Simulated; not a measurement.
Ideal-gas functions of CH3ClFGaO, SMILES `O[CH2][Ga]([F])[Cl]` at 400 K and 1 bar, from a frequency run at PBE0-D4/def2-TZVP.

Molar mass 155.21 g/mol, point group C1 (symmetry number 1), electronic degeneracy 1, moments of inertia 168.286, 228.677, 389.806 u Å². Harmonic wavenumbers (cm⁻¹, unscaled): 56, 64, 144, 165, 282, 305, 411, 574, 691, 722, 1079, 1160, 1260, 1380, 1467, 3017, 3118, 3857.

Use S(trans) = R[1.5 ln M + 2.5 ln T − 1.1517]; rotational temperatures θ = 24.2544 K / I; S(rot) = R[ln(√π/σ · √(T³/θAθBθC)) + 1.5]; for each mode x = 1.438777 ν̃/T, S = R[x/(eˣ − 1) − ln(1 − e⁻ˣ)] and H = RT x/(eˣ − 1); 1 cm⁻¹ = 0.0119627 kJ/mol; R = 8.31446 J/(mol·K).

**Question.** By hand: the entropy, in J/(mol·K).

**Answer.** Translation 177.9. Rotation: θ = 0.1441, 0.1061, 0.0622 K, giving 120.9. Vibration, mode by mode: 21.65, 20.54, 13.88, 12.77, 8.54, 7.95, 5.78, 3.62, 2.60, 2.38, 0.85, 0.67, 0.50, 0.35, 0.27, 0.00, 0.00, 0.00, in all 102.4. Electronic 0.0. Sum 401.2 J/(mol·K).

**Question.** By hand: H − E and G − E in kJ/mol, counted from the electronic energy.

**Answer.** Zero-point energy ½ × 19752 × 0.0119627 = 118.1; thermal vibration 19.4; translation, rotation and pV give 4 RT = 13.3. H − E = 150.8 kJ/mol, and G − E = 150.8 − 400 × 401.2/1000 = -9.7 kJ/mol.

Vibration gives 26 % of the entropy, 56.1 J/(mol·K) of it from the modes under 150 cm⁻¹: soft modes count most, and the harmonic formula is weakest for them. The sum counts one conformer and one mirror image; others add a mixing term.

Wall times of runs on this molecule (8 atoms): PBE0-D4/def2-TZVP relaxation, 3.9 min; PBE0-D4/def2-TZVP vibrational analysis, 4.5 min. They ran on 4 threads of Intel Xeon at 2.5 GHz. The hosts were shared with other jobs. The program was a development build.
